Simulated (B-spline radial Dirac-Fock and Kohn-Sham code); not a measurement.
# Magnetic form factor of the 5f shell of U

System: the free uranium atom in the configuration [Rn] 5f3 6d2 7s1 (an excited configuration).

Model: Dirac-Fock densities. Program: a radial finite-basis atomic code. ⟨j_K⟩ is the integral of the 5f radial density with the spherical Bessel function j_K(4πsr), s = sin θ/λ.

| s (Å⁻¹) | ⟨j0⟩ | ⟨j2⟩ | ⟨j4⟩ | ⟨j6⟩ |
| --- | --- | --- | --- | --- |
| 0 | 1.0000 | 0.0000 | 0.0000 | 0.0000 |
| 0.05 | 0.9524 | 0.0187 | 0.0002 | 0.0000 |
| 0.1 | 0.8273 | 0.0653 | 0.0027 | 0.0001 |
| 0.15 | 0.6626 | 0.1195 | 0.0103 | 0.0008 |
| 0.2 | 0.4941 | 0.1651 | 0.0234 | 0.0029 |
| 0.25 | 0.3440 | 0.1943 | 0.0400 | 0.0069 |
| 0.3 | 0.2220 | 0.2061 | 0.0575 | 0.0126 |
| 0.35 | 0.1299 | 0.2031 | 0.0734 | 0.0198 |
| 0.4 | 0.0646 | 0.1894 | 0.0864 | 0.0276 |
| 0.45 | 0.0216 | 0.1689 | 0.0955 | 0.0355 |
| 0.5 | -0.0043 | 0.1451 | 0.1007 | 0.0428 |
| 0.6 | -0.0223 | 0.0967 | 0.1006 | 0.0546 |
| 0.7 | -0.0172 | 0.0564 | 0.0903 | 0.0613 |
| 0.8 | -0.0049 | 0.0276 | 0.0747 | 0.0628 |
| 0.9 | 0.0067 | 0.0096 | 0.0578 | 0.0601 |
| 1 | 0.0148 | 0.0001 | 0.0420 | 0.0545 |
| 1.1 | 0.0191 | -0.0036 | 0.0285 | 0.0473 |
| 1.2 | 0.0202 | -0.0037 | 0.0180 | 0.0394 |
| 1.4 | 0.0168 | 0.0006 | 0.0048 | 0.0246 |
| 1.6 | 0.0108 | 0.0054 | -0.0004 | 0.0133 |

Radial moments of the shell: ⟨r²⟩ = 2.672, ⟨r⁴⟩ = 17.07, ⟨r⁶⟩ = 249.3 in powers of bohr.

Values without a named source are computed, but for edge energies of neutral atoms, which are taken from tables.
